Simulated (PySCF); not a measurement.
## Ionising SnAt

UHF; basis Sn cc-pVDZ-PP with ECP28, At cc-pVDZ-PP with ECP60; scalar-relativistic core potentials; PySCF 2.14. Neutral (UHF): doublet (π ↑), Re = 2.862 Å, ωe = 163 cm⁻¹, De = 1.56 eV, HOMO -7.26 eV, LUMO -0.59 eV.

SnAt⁺ (RHF): singlet (closed shell), Re = 2.700 Å, ωe = 211 cm⁻¹. The energies at the minima are -474.74579 hartree for SnAt and -474.50376 for SnAt⁺.

Work out the adiabatic ionisation energy, without and with harmonic zero-point energies (1 hartree = 27.2114 eV, 1 eV = 8065.5 cm⁻¹), and the change of the bond length.

At HF: 0.24203 hartree = 6.586 eV between the minima; the zero-point term (211.0 − 163.0)/2 cm⁻¹ = +0.003 eV makes it 6.589 eV. Re changes by -16.2 pm against the neutral. The electron leaves a π orbital, and the shorter bond of the ion fits an antibonding orbital, or a change in how ionic the bond is.

These are scalar-relativistic numbers at best; spin–orbit coupling would shift them, the dissociation energy most. Hartree–Fock leaves out correlation, which carries a large part of most bond energies and some tenths to 1 eV of ionisation energies. States were picked by a PBE0 search and need not be the measured ground states.

Neutral and ion stand on different kinds of reference determinant, which adds to the error of the difference.
